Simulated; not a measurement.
CH9GeNSi can be A, `[CH3][GeH2][SiH2]N`, or B, `C[NH][GeH2][SiH3]`.

Program: an electronic-structure code. Geometries: PBE0-D4/def2-TZVP. ΔE: electronic, gas phase. CCSD(T)/CBS is the MP2 limit (def2-TZVPP, def2-QZVPP) plus CCSD(T) − MP2 in def2-TZVPP, frozen cores. DFT in def2-TZVPP. B3LYP here is the variant with VWN-RPA as its local correlation; programs differ in this. For Ge outer-core shells are correlated without core-valence functions, which leaves a few kJ/mol of doubt a bond. Scalar relativity is left out up to krypton. One conformer a species, not always the lowest.

(1) Which isomer does CCSD(T)/CBS put lower? Give the gap. (An estimate is asked.)

(2) Give E(B) − E(A) in kJ/mol with B2PLYP, B3LYP-D4, B3LYP, CCSD/def2-TZVPP, ωB97M-V, PBE0-D4, r2SCAN-D4. (An estimate is asked.)

Largest T1 diagnostic: 0.012.

## Answers

(1) The program gave: A, by 112.0 kJ/mol.

(2) Computed: B2PLYP 110.0, B3LYP-D4 107.0, B3LYP 108.3, CCSD/def2-TZVPP 108.4, ωB97M-V 111.8, PBE0-D4 108.2, r2SCAN-D4 111.9. None reverses the order clearly.

From PBE to PBE0 (25 % exact exchange), in def2-TZVPP and without D4, E(B) − E(A) moves by +3.0 kJ/mol.

Wall times of runs on species here (13 atoms): PBE0-D4/def2-TZVPP single point (2 runs), 1.4 to 3.8 s each; PBE0-D4/def2-TZVP vibrational analysis, 3.4 min. They ran on 4 threads of AMD EPYC 9R45 or Intel Xeon Platinum 8259CL. The hosts were shared, so the times are rough. The program was a development build.
